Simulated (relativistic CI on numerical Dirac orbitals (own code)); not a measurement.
One change at a time: Rf⁶³⁺

Base calculation: Dirac-Coulomb-Breit CI, KLI orbitals optimised for each configuration, model QED (radiative potential, 1s self-energy scaled to tabulated hydrogen-like ionisation energies), unscaled Slater integrals.

CI space (outside the closed core [Ar] 3d10): 4s2.4p6.4d5, 4s2.4p6.4d4.4f, 4s2.4p5.4d6, 4s.4p6.4d5.4f, 4p6.4d7, 4p5.4d8, 4s2.4p6.4d3.5s2, 4s2.4p6.4d2.4f.5s2, 4s.4p6.4d3.4f.5s2. Double excitations out of closed p, d and f shells are left out; levels of such configurations are missing from the list, as are those of other unlisted configurations, and high levels can miss mixing partners.

Variants: (1) only the first 3 configurations. Shifts of the energy above 4s2.4p6.4d5 2D_5/2, in cm⁻¹, for the lowest level and the first level of each name with at least 55 % of one term (blank where a level changes its place among those of its configuration and J or its character, or is not in the variant):

| Level | Base | Δ(1) |
| --- | --- | --- |
| 4s2.4p6.4d5 2D_5/2 | 0 | 0 |
| 4s2.4p6.4d5 2D_3/2 | 1041986 | +505 |
| 4s2.4p6.4d5 4G_9/2 | 1706808 | -564 |
| 4s2.4p6.4d5 2I_13/2 | 1727763 | -567 |
| 4s2.4p6.4d5 4D_1/2 | 1731985 | -560 |
| 4s2.4p6.4d5 2G_7/2 | 1789714 | -567 |
| 4s2.4p6.4d5 4F_5/2 | 1797297 | +53 |
| 4s2.4p6.4d5 2P_3/2 | 1960226 | +121 |

At this charge energies of transitions that change n are usually good to better than 1 %, and those within a shell (Δn = 0) to a few per cent.

Ionisation energy from the two ground configurations alone: base 4287.28 eV. The NIST ASD value (theoretical) is 4287 eV.

LS names give the leading component of a level, which can be under half, so a name can repeat, a term be missing and a line seem to break the LS rules.

Of two timed runs behind this, the shorter needed 0.27 s of wall time and the longer 1 s, on one thread of Arm Neoverse V2. The hosts were shared with other jobs, which can slow a run.
